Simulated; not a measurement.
`OC[BH][AlH2]` + H₂ → `C[BH][AlH2]` + H₂O  (hydrogenolysis of a C–O bond)

Program: an electronic-structure code. Geometries: PBE0-D4/def2-TZVP. ΔE: electronic, gas phase. CBS: MP2 limit from def2 TZ/QZ plus the TZ coupled-cluster correction, frozen cores. This one scheme is used for every species. DFT in def2-TZVPP. Each species was taken in one conformer, which may not be the lowest.

CCSD(T)/CBS gives -29.3 kcal/mol.

(1) Another level gave -27.0 kcal/mol. Which?
A. r2SCAN0-D4/def2-TZVPP
B. HF/def2-TZVPP
C. revPBE-D4/def2-TZVPP
D. BLYP/def2-TZVPP

Largest T1 diagnostic among the species: 0.011.

Results:

(1) D. BLYP -27.0, revPBE-D4 -25.7, r2SCAN0-D4 -28.6, HF/def2-TZVPP -30.4 kcal/mol.

At CCSD(T), def2-SVP lies +1.8 kcal/mol from the extrapolated value and def2-TZVPP +0.5 kcal/mol. From PBE to PBE0 (25 % exact exchange), in def2-TZVPP and without D4, ΔE moves by −1.6 kcal/mol.

CCSD(T)/CBS has its own doubt, a few kJ/mol and more with outer-core shells, so smaller differences from it don't rank the levels.

Wall-clock times of runs on species here (2 to 10 atoms): CCSD(T)/def2-SVP single point (4 runs), 0.1 to 3.4 s each; PBE0-D4/def2-TZVP vibrational analysis (4 runs), 0.15 s to 2.5 min each. They ran on 2 threads of AMD EPYC 9R45 or Arm Neoverse V2 (where recorded). Some hosts were shared, and the program was a development build.
